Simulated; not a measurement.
# Ligand exchange: HBr + C2H8SeSi → SiH3Br + C2H6Se

Species: HBr, singlet; C2H8SeSi `CC[Se][SiH3]`, singlet; SiH3Br `[SiH3]Br`, singlet; C2H6Se `CC[SeH]`, singlet. The partners trade H for SiH3: Br–H and Se–SiH3 bonds give way to Br–SiH3 and Se–H.

Shapes, held fixed at every level: PBE0-D4/def2-TZVP. Flexible molecules stand in one conformer, not always the lowest. Programs: an electronic-structure code. The zero-point and thermal change to 298 K, harmonic and unscaled (PBE0-D4/def2-TZVP), is +0.9 kJ/mol.

```
              level                    kind  ΔH(298 K) (kJ/mol)  less CCSD(T)/def2-TZVPP core time (sum over the molecules)
   SPW92/def2-TZVPP                     LDA               -25.5                     +3.8                               13 s
B3LYP-D4/def2-TZVPP           global hybrid               -29.8                     -0.5                               42 s
BHLYP-D4/def2-TZVPP           global hybrid               -33.3                     -4.0                               28 s
 wB97X-V/def2-TZVPP  range-separated hybrid               -32.8                     -3.5                               73 s
  B2PLYP/def2-TZVPP           double hybrid               -33.7                     -4.4                               48 s
    CCSD/def2-TZVPP   coupled cluster or CI               -31.8                     -2.5                                  –
 CCSD(T)/def2-TZVPP   coupled cluster or CI               -29.3                      0.0                             18 min
```

The highest level, CCSD(T)/def2-TZVPP, gives ΔH(298 K) = -29.3 kJ/mol; the levels span -33.7 to -25.5. The column of differences is taken from that level and isn't an error. No measured value is set beside it here. Relativity is left out for Br, Se. Outer-core shells of Br, Se are correlated in most correlated rows, in sets that cover them unevenly. Core time is wall time times threads, on shared x86 and Arm servers, and rough.

Cost: 28 timed runs behind this (inputs of 2 to 12 atoms) took 0.34 s to 3.5 min of wall time each (median 3.7 s), on 2 to 4 threads of AMD EPYC 7R13 or Arm Neoverse V1 (where recorded). For example: BHLYP-D4/def2-TZVPP single point (4 runs), 0.4 to 4 s each; B3LYP-D4/def2-TZVPP single point (4 runs), 0.55 to 6 s each; wB97X-V/def2-TZVPP single point (4 runs), 1.1 to 11 s each; CCSD(T)/def2-TZVPP single point (4 runs), 0.89 s to 3.5 min each; PBE0-D4/def2-TZVP vibrational analysis (4 runs), 3.5 s to 3.2 min each. Each time covers all that its run computed. Some hosts were shared, so the times are rough. The program was a development build.
